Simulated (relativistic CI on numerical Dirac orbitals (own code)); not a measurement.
**What each ingredient does to the levels of Rf XI**

Base calculation: Dirac-Coulomb-Breit CI, KLI orbitals optimised for each configuration, model QED (radiative potential, 1s self-energy scaled to tabulated hydrogen-like ionisation energies), unscaled Slater integrals.

Configurations in the expansion (outside the closed core [Xe] 4f14 5d10): 5f8 6s2 6p6, 5f9 6s2 6p5, 5f9 6s 6p6, 5f7 6s2 6p6 6d, 5f8 6s 6p6 7s, 5f10 6p6, 5f11 6p5, 5f6 6s2 6p6 7s2, 5f5 6s2 6p6 6d 7s2. Double excitations out of closed p, d and f shells are left out; levels of such configurations are missing from the list, as are those of other unlisted configurations, and high levels can miss mixing partners.

Variants: (1) valence Slater integrals scaled by 0.9; (2) configuration mixing switched off; (3) one mean potential for all configurations. Shifts of the energy above 5f9 6s2 6p5 7I_9, in cm⁻¹, for the lowest level and the first level of each name with at least 55 % of one term (blank where a level changes its place among those of its configuration and J or its character, or is not in the variant):

| Level | Base | Δ(1) | Δ(2) | Δ(3) |
| --- | --- | --- | --- | --- |
| 5f9 6s2 6p5 7I_9 | 0.0 | 0.0 | 0.0 | 0.0 |
| 5f9 6s2 6p5 7I_8 | 21627.8 | +62.4 | +7.1 | -220.2 |
| 5f9 6s2 6p5 5L_10 | 39526.4 | -2244.4 | -9.9 | -59.9 |
| 5f9 6s2 6p5 5M_11 | 39815.0 | -2218.7 | -6.8 | -75.9 |
| 5f9 6s2 6p5 5N_12 | 50699.2 | -3221.5 | -36.3 | -63.0 |

At this charge energies of transitions that change n are usually good to better than 1 %, and those within a shell (Δn = 0) to a few per cent. Terms inside the open d or f shell come out 10 to 20 % too wide with unscaled integrals. Levels and lines within the n = 5 or 6 shells can be off by up to 10 % or somewhat more, and those that change n by about 2 %, since core polarisation is missing. The computed lowest level isn't the tabulated ground level, which NIST ASD gives as 5f8 7F6.

Ionisation energy from the two ground configurations alone: base 192.441 eV; valence Slater integrals scaled by 0.9 192.788 eV. The NIST ASD value (theoretical) is 193 eV.

LS names give the leading component of a level, which can be under half, so a name can repeat, a term be missing and a line seem to break the LS rules.

Time and hardware: 4 timed runs behind this took 9.9 to 11 s of wall time each, on one thread of AMD EPYC 7B13 (Zen 3). The hosts were shared, so the times are rough.
